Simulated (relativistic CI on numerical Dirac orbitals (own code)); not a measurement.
Charge states of uranium

Calculated at this level of theory: Dirac-Coulomb-Breit CI, orbitals from a KLI potential per configuration, a model potential for QED, valence Slater integrals scaled by 0.9 (own radial code, finite nucleus).

Each species is treated in one configuration, given outside its closed core. Radial values are for the open shell of highest l, unscaled and averaged over j; ζ includes the Breit term. Labels give the leading LS character, summed over repeated terms.

```tsv
Ion	Configuration	Its lowest level	LS weight (%)	⟨r⟩ (bohr)	⟨r²⟩ (bohr²)	F² (cm⁻¹)	F⁴ (cm⁻¹)	ζ (cm⁻¹)
U72+	3d²	³F2	70	0.1274	0.01876	804100	520100	675800
U73+	3d	²D3/2	100	0.1267	0.01854			685700
U74+	3s²3p⁶	¹S0	100					
U75+	3s²3p⁵	²P°3/2	100	0.1392	0.02261			5.494e+06
U76+	3s²3p⁴	³P2	67	0.1387	0.02242	692500		5.543e+06
U77+	3s²3p³	J = 3/2 (mixed)	49	0.1381	0.02225	695000		5.592e+06
U78+	3s²3p²	³P0	68	0.1376	0.02207	697500		5.642e+06
U79+	3s²3p	²P°1/2	100	0.137	0.0219			5.692e+06
U80+	3s²	¹S0	100					
U81+	3s	²S1/2	100	0.1359	0.02125			
U82+	2s²2p⁶	¹S0	100					
U83+	2s²2p⁵	²P°3/2	100	0.05133	0.003255			2.105e+07
U84+	2s²2p⁴	³P2	67	0.05106	0.00322	1.8e+06		2.129e+07
U85+	2s²2p³	J = 3/2 (mixed)	49	0.0508	0.003185	1.81e+06		2.153e+07
U86+	2s²2p²	³P0	67	0.05054	0.003152	1.819e+06		2.178e+07
U87+	2s²2p	?	?	?	?	?	?	?
U88+	2s²	¹S0	100					
U89+	2s	²S1/2	100	0.05431	0.003551			
U90+	1s²	¹S0	100
```

Question: Fill in the row of U87+.

Answer: Its lowest level ²P°1/2; LS weight (%) 100; ⟨r⟩ (bohr) 0.05028; ⟨r²⟩ (bohr²) 0.003119; ζ (cm⁻¹) 2.203e+07.

Time and hardware: 19 timed runs behind this took 0.05 to 0.09 s of wall time each (median 0.07 s), on one thread (processor not recorded).
